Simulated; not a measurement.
Consider the homolysis of the C–O bond: `CC(=O)O[Si](F)(Cl)Cl` → `C[C]=O`• + `[O][Si](F)(Cl)Cl`•.

Gas-phase electronic energies from the program, PBE0-D4/def2-TZVP geometries. CBS: MP2 limit from def2 TZ/QZ plus the TZ coupled-cluster correction, frozen cores. DFT in def2-TZVPP. B3LYP here is the variant with VWN-RPA as its local correlation; programs differ in this. HSE06 is defined as in plane-wave codes. Open shells (•) are unrestricted, without spin–orbit coupling. One conformer a species, not always the lowest.

**Question.** What is ΔE at CCSD(T)/CBS? (An estimate is asked.)

**Answer.** The calculation gave: +481.0 kJ/mol.

**Question.** What do these levels give: revPBE-D4, B3LYP-D4, ωB97M-V, revPBE, r2SCAN, B3LYP, HSE06, HF/def2-SVP, CCSD/def2-SVP, HF/def2-TZVPP, SCS-MP2/def2-TZVPP, MP2/def2-QZVPP? (Best estimate.)

**Answer.** Computed: revPBE-D4 446.0, B3LYP-D4 450.4, ωB97M-V 475.2, revPBE 415.7, r2SCAN 449.4, B3LYP 431.7, HSE06 455.8, HF/def2-SVP 357.1, CCSD/def2-SVP 465.8, HF/def2-TZVPP 332.2, SCS-MP2/def2-TZVPP 489.3, MP2/def2-QZVPP 514.5 kJ/mol.

Largest T1 diagnostic among the species: 0.019.

At CCSD(T), def2-SVP lies −8.1 kJ/mol from the extrapolated value and def2-TZVPP −11.9 kJ/mol. In def2-TZVPP, CCSD(T) changes the Hartree–Fock value by +136.9 kJ/mol (the triples alone add +11.2 kJ/mol) and MP2 changes it by +175.6 kJ/mol; breaking electron pairs costs correlation energy, which Hartree–Fock lacks.

Wall-clock times of runs on species here (5 to 11 atoms): revPBE-D4/def2-TZVPP single point (3 runs), 1.4 to 6.5 s each on 2 to 4 threads, plus one NVIDIA H100 GPU for one of the runs; PBE0-D4/def2-TZVP vibrational analysis (3 runs), 39 s to 2.8 min each on 2 to 4 threads, plus one NVIDIA H100 GPU for one of the runs. The processor was Arm Neoverse V2 (where recorded). Some hosts and some GPUs were shared, so the times are rough. The program was a development build.
